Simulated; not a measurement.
Reactions of CH$_{8}$ClNSi$_{2}$ (`N[SiH]([SiH3])CCl`).

Isolated molecules relaxed with PBE0-D4/def2-TZVP; ΔE leaves out vibrations. CCSD(T)/CBS is the MP2 limit (def2-TZVPP, def2-QZVPP) plus CCSD(T) − MP2 in def2-TZVPP, frozen cores. This one scheme is used for every species. Functionals use def2-TZVPP. def2 core potentials past Kr. For Ga, I outer-core shells are correlated without core-valence functions, which leaves a few kJ/mol of doubt a bond. Scalar relativity is left out up to krypton. One conformer a species, not always the lowest. Close contacts that the SMILES don't draw, and that count in the energies: Ga···Cl 2.78 Å in `Cl[SiH2][CH2][GaH2]`.

| reaction | ωB97X-V (kcal/mol) | CCSD(T)/CBS(def2) (kcal/mol) |
| --- | --- | --- |
| `N[SiH]([SiH3])CCl` + silanol → `N[SiH]([SiH3])O[SiH3]` + `CCl` | -30.3 | -30.1 |
| `N[SiH]([SiH3])CCl` + `Cl[SiH2][CH2][GaH2]` → `N[SiH](Cl)CCl` + `[SiH3][SiH2][CH2][GaH2]` | -1.7 | -1.8 |
| `N[SiH]([SiH3])CCl` + `CC(C)CO` → `O[SiH]([SiH3])CCl` + `CC(C)CN` | -12.1 | -12.7 |
| `N[SiH]([SiH3])CCl` + `C=C=C([SiH3])[SiH3]` → `N[SiH]([SiH3])[SiH3]` + `C=C=C([SiH3])CCl` | 10.7 | 11.4 |
| `N[SiH]([SiH3])CCl` + `OC[SiH2]Cl` → `[SiH3]C[SiH2]Cl` + `N[SiH](O)CCl` | -54.9 | -57.4 |
| `N[SiH]([SiH3])CCl` + `[OH][Al]([F])[SH]` → `[F][Al]([SH])[O][SiH3]` + `N[SiH2]CCl` | -26.7 | -27.2 |
| `N[SiH]([SiH3])CCl` + `CC[SiH3]` → `CC([SiH3])CCl` + `N[SiH2][SiH3]` | 7.2 | 7.3 |
| `N[SiH]([SiH3])CCl` + `[SiH3]SS` → `[SiH3]SS[SiH3]` + `N[SiH2]CCl` | -14.5 | -15.7 |
| `N[SiH]([SiH3])CCl` + `CO[SiH2]C` → `CO[SiH2]C[SiH3]` + `N[SiH2]CCl` | -1.8 | -2.3 |
| `N[SiH]([SiH3])CCl` + HI → `ClCI` + `N[SiH2][SiH3]` | 14.1 | 13.0 |

Largest T1 diagnostic: 0.013, for `[SiH3][SiH2][CH2][GaH2]`.

Wall times of runs on species here (2 to 16 atoms): PBE0-D4/def2-TZVPP single point (28 runs), 0.35 to 7.5 s each on 2 to 4 threads, plus one NVIDIA H100 GPU for 3 of the runs; PBE0-D4/def2-TZVP vibrational analysis (16 runs), 3.6 s to 4.1 min each on 2 to 4 threads. They ran on various AMD EPYC, Arm Neoverse and Intel Xeon processors (where recorded). Some hosts and some GPUs were shared with other jobs. The program was a development build.
